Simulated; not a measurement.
Consider the substitution at a C–Sn bond: `[CH3][SnH2][Cl]` + `CB(C)N` → `CNB(C)C` + `[Cl][SnH3]`.

Calculated with an electronic-structure code (gas phase, PBE0-D4/def2-TZVP geometries, no zero-point term in ΔE). CBS: MP2 limit from def2 TZ/QZ plus the TZ coupled-cluster correction, frozen cores. DFT in def2-TZVPP. HSE06 is defined as in plane-wave codes. Elements past krypton have def2 core potentials. For Sn outer-core shells are correlated without core-valence functions, which leaves a few kJ/mol of doubt a bond. One conformer a species, not always the lowest.

```csv
level,ΔE (kcal/mol),difference from CCSD(T)/CBS
BLYP-D4,15.8,-2.3
HSE06-D4,15.9,-2.2
B2PLYP,16.8,-1.3
r2SCAN,16.9,-1.2
r2SCANh,16.8,-1.3
HSE06,16.0,-2.1
RPA@PBE/def2-TZVPP,15.5,-2.6
HF/def2-SVP,12.2,-5.9
CCSD/def2-SVP,11.9,-6.2
HF/CBS(def2),15.6,-2.5
CCSD(T)/CBS,18.1,0
```

Largest T1 diagnostic among the species: 0.012.

At CCSD(T), def2-SVP lies −6.4 kcal/mol from the extrapolated value and def2-TZVPP −1.3 kcal/mol. Leaving LDA and LC-ωPBE aside and taking each functional with its dispersion term where it has one, the values, not all of them listed here, spread over 1.7 kcal/mol, from B97M-V to B2PLYP. LDA lies −2.4 kcal/mol from PBE without D4. In def2-TZVPP, CCSD(T) changes the Hartree–Fock value by +1.3 kcal/mol (the triples alone add +0.1 kcal/mol) and MP2 changes it by +3.0 kcal/mol.

CCSD(T)/CBS has its own doubt, a few kJ/mol and more with outer-core shells, so smaller differences from it don't rank the levels.

Wall-clock times of runs on species here (5 to 15 atoms): BLYP-D4/def2-TZVPP single point (4 runs), 0.95 to 3.1 s each; PBE0-D4/def2-TZVP vibrational analysis (4 runs), 15 s to 3.6 min each. They ran on 2 to 4 threads of Arm Neoverse V2 (where recorded). Some hosts were shared, so the times are rough. The program was a development build.
